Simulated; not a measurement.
Reactions of BrF₃Ti (`[F][Ti]([F])([F])[Br]`).

Calculated with an electronic-structure code (gas phase, PBE0-D4/def2-TZVP geometries, no zero-point term in ΔE). CCSD(T)/CBS adds triple-zeta CCSD(T) − MP2 to the extrapolated MP2 energy (def2 sets, frozen cores). This one scheme is used for every species. Double bonds are as drawn, so ΔE can hold a change between cis and trans. DFT in def2-TZVPP. B3LYP here is the variant with VWN-RPA as its local correlation; programs differ in this. Elements past krypton have def2 core potentials. For Br, Cd, I, Mo, Se, Sn, Ti outer-core shells are correlated without core-valence functions, which leaves a few kJ/mol of doubt a bond. Scalar relativity is left out up to krypton. Each species was taken in one conformer, which may not be the lowest.

| reaction | CCSD(T)/CBS(def2) (kJ/mol) |
| --- | --- |
| `[F][Ti]([F])([F])[Br]` + `[NH]=[Mo](=[NH])([OH])[F]` → `[OH][Ti]([F])([F])[Br]` + `[NH]=[Mo](=[NH])([F])[F]` | ? |
| `[F][Ti]([F])([F])[Br]` + H₂Se → `[F][Ti]([F])([F])[SeH]` + HBr | ? |
| `[F][Ti]([F])([F])[Br]` + `[OH][Sn][Br]` → `[OH][Ti]([F])([F])[Br]` + `[F][Sn][Br]` | -8 |
| `[F][Ti]([F])([F])[Br]` + HBr → `[F][Ti]([F])([Br])[Br]` + H–F | ? |
| `[F][Ti]([F])([F])[Br]` + `[OH][Cd][Br]` → `[OH][Ti]([F])([F])[F]` + `[Br][Cd][Br]` | -122 |
| `[F][Ti]([F])([F])[Br]` + `FC(Br)I` → `[F][Ti]([F])([F])[I]` + `FC(Br)Br` | 18 |
| `[F][Ti]([F])([F])[Br]` + HI → `[F][Ti]([F])([F])[I]` + HBr | 10 |
| `[F][Ti]([F])([F])[Br]` + `C/C=C/C` → `[CH3][Ti]([F])([F])[F]` + `C/C=C/Br` | 175 |
| `[F][Ti]([F])([F])[Br]` + `B[SiH2]Br` → `[F][Ti]([F])([Br])[Br]` + `B[SiH2]F` | -22 |

Task: Fill in the missing values. (Best estimate.)

Result: Computed: `[F][Ti]([F])([F])[Br]` + `[NH]=[Mo](=[NH])([OH])[F]` → `[OH][Ti]([F])([F])[Br]` + `[NH]=[Mo](=[NH])([F])[F]`: +5.3 kJ/mol; `[F][Ti]([F])([F])[Br]` + H₂Se → `[F][Ti]([F])([F])[SeH]` + HBr: +49.1 kJ/mol; `[F][Ti]([F])([F])[Br]` + HBr → `[F][Ti]([F])([Br])[Br]` + H–F: +7.8 kJ/mol.

Largest T1 diagnostic: 0.023, for `[OH][Ti]([F])([F])[F]`.

Wall-clock times of runs on species here (2 to 12 atoms): PBE0-D4/def2-TZVPP single point (23 runs), 0.15 to 3.5 s each on 2 to 8 threads; PBE0-D4/def2-TZVP relaxation (23 runs), 0.76 to 69 s each on 2 to 8 threads, plus one NVIDIA H100 GPU for one of the runs; CCSD(T)/def2-TZVPP single point (23 runs), 0.25 s to 4.4 min each on 2 to 8 threads, plus one NVIDIA H100 GPU for one of the runs; PBE0-D4/def2-TZVP vibrational analysis (22 runs), 1.2 s to 1.9 min each on 2 to 8 threads. They ran on various AMD EPYC, Arm Neoverse and Intel Xeon processors (where recorded). Some hosts and some GPUs were shared, and the program was a development build.
